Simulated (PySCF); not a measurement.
Isomers of C6H12O and their computed core-level spectra.

Computed, not measured: PySCF 2.14.0, delta-SCF UKS SCAN, pcX-2 on the ionised atom, pcseg-1 elsewhere, spin-free X2C. Geometries: PBE0-D3(BJ)/def2-SVP; isolated species, one conformer each.

Line lists (1s up to Mg, 2p3/2 beyond; areas count atoms within a level, one atom standing for each set equivalent by bonding):
1. C 1s: 290.23 (area 2), 290.35 (area 1), 290.36 (area 2), 291.89 (area 1) eV; O 1s: 538.57 eV
2. C 1s: 289.97 (area 1), 290.08 (area 1), 290.49 (area 1), 290.67 (area 1), 291.80 (area 1), 291.93 (area 1) eV; O 1s: 538.09 eV
3. C 1s: 289.53 (area 1), 290.14 (area 2), 290.32 (area 1), 291.43 (area 1), 292.45 (area 1) eV; O 1s: 538.71 eV
4. C 1s: 290.45 (area 1), 290.54 (area 1), 290.57 (area 1), 290.81 (area 1), 291.02 (area 1), 293.25 (area 1) eV; O 1s: 537.53 eV
5. C 1s: 290.26 (area 2), 290.42 (area 2), 291.64 (area 1), 291.98 (area 1) eV; O 1s: 538.04 eV

Structures:
A. `C(OC)/C(C)=C/C`
B. `CC(=O)CCCC`
C. `OCC1CCCC1`
D. `COC1CCCC1`
E. `CO/C=C\C(C)C`

**Question.** Which list belongs to which compound?

**Answer.** 
- 1 = C: another candidate has the same counts of sites, so positions decide. C 1s: 290.23 ring CH2 carbon (×2), 290.35 sp3 CH carbon, 290.36 ring CH2 carbon (×2), 291.89 carbinol carbon (C–OH); O 1s: 538.57 alcohol oxygen.
- 2 = A: another candidate has the same counts of sites, so positions decide. C 1s: 289.97 alkene CH carbon, 290.08 fully substituted alkene carbon, 290.49 allylic carbon, 290.67 allylic carbon, 291.80 sp3 carbon bound to oxygen, 291.93 methoxy carbon; O 1s: 538.09 ether oxygen.
- 3 = E: no other candidate has these counts of sites. C 1s: 289.53 alkene CH carbon, 290.14 methyl carbon (×2), 290.32 allylic carbon, 291.43 vinylic carbon bearing oxygen, 292.45 methoxy carbon; O 1s: 538.71 ether oxygen.
- 4 = B: another candidate has the same counts of sites, so positions decide. C 1s: 290.45 chain CH2 carbon, 290.54 methyl carbon, 290.57 chain CH2 carbon, 290.81 sp3 carbon next to a carbonyl, 291.02 methyl carbon next to a carbonyl, 293.25 ketone carbonyl carbon; O 1s: 537.53 ketone oxygen.
- 5 = D: another candidate has the same counts of sites, so positions decide. C 1s: 290.26 ring CH2 carbon (×2), 290.42 ring CH2 carbon (×2), 291.64 sp3 carbon bound to oxygen, 291.98 methoxy carbon; O 1s: 538.04 ether oxygen.

Cost: 5 timed runs behind this (inputs of 19 atoms) needed 53 to 91 s of wall time each (median 64 s), on one thread (processor not recorded).
